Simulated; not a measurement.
Reactions of CH₅InO₂Si (`O=[CH][InH][SiH2]O`).

Isolated molecules relaxed with PBE0-D4/def2-TZVP; ΔE leaves out vibrations. CBS: MP2 limit from def2 TZ/QZ plus the TZ coupled-cluster correction, frozen cores. This one scheme is used for every species, atoms too. For atomizations the MP2-based limit and the directly extrapolated one differ by several kJ/mol either way, and by 10 to 25 for some Ge, Se and Sn compounds, so smaller differences from it don't rank the levels. Functionals use def2-TZVPP. Open shells (•) are unrestricted, without spin–orbit coupling. Spin–orbit coupling would lower the free atoms: a little for C, O, Si; strongly for In. Elements past krypton have def2 core potentials. For Ge, In, Se outer-core shells are correlated without core-valence functions, so the limit isn't a true one: a few kJ/mol of doubt a bond, and 10 to 20 or more in all where bonds break to atoms. Scalar relativity is left out up to krypton. Each species was taken in one conformer, which may not be the lowest.

```tsv
reaction	HF/CBS(def2) (kJ/mol)	PBE0-D4 (kJ/mol)	B2PLYP (kJ/mol)
`O=[CH][InH][SiH2]O` + `C[SeH]` → `C[Se][SiH2]O` + `O=[CH][InH2]`	-44	-31	-32
`O=[CH][InH][SiH2]O` + H₂ → `O=[CH][InH2]` + `O[SiH3]`	-27	19	8
`O=[CH][InH][SiH2]O` → `O=[CH][InH2]` + `O[SiH]`	192	228	207
`O=[CH][InH][SiH2]O` → C• + 5 H• + In• + 2 O• + Si•	2251	3255	3231
`O=[CH][InH][SiH2]O` + `C=C[SiH](O)O` → `C=C[SiH](O)O[SiH2]O` + `O=[CH][InH2]`	-130	-87	-99
`O=[CH][InH][SiH2]O` + `NBO` → `OBN[SiH2]O` + `O=[CH][InH2]`	-46	-15	-24
`O=[CH][InH][SiH2]O` + `[OH][GeH3]` → `O[SiH2][O][GeH3]` + `O=[CH][InH2]`	-132	-85	-100
`O=[CH][InH][SiH2]O` + H–F → `O[SiH2][InH][F]` + `C=O`	-123	-102	-114
`O=[CH][InH][SiH2]O` + `[SiH3][GeH3]` → `O[SiH2][SiH2][GeH3]` + `O=[CH][InH2]`	26	28	35
`O=[CH][InH][SiH2]O` + H₂O → `O[SiH2]O` + `O=[CH][InH2]`	-114	-69	-87
```

(1) Give the CCSD(T)/CBS values in the same order. (Best estimate.)

Largest T1 diagnostic: 0.017, for `O=[CH][InH2]`.

Results:

(1) The program gave: -32, 18, 219, 3297, -95, -22, -95, -105, 35, -75 kJ/mol.

Wall-clock times of runs on species here (2 to 15 atoms): PBE0-D4/def2-TZVPP single point (20 runs), 0.05 to 6.5 s each on 2 to 4 threads, plus one NVIDIA H100 GPU for one of the runs; PBE0-D4/def2-TZVP vibrational analysis (17 runs), 0.15 s to 3.1 min each on 2 to 4 threads. They ran on various AMD EPYC, Arm Neoverse and Intel Xeon processors (where recorded). Some hosts and some GPUs were shared, so the times are rough. The program was a development build.
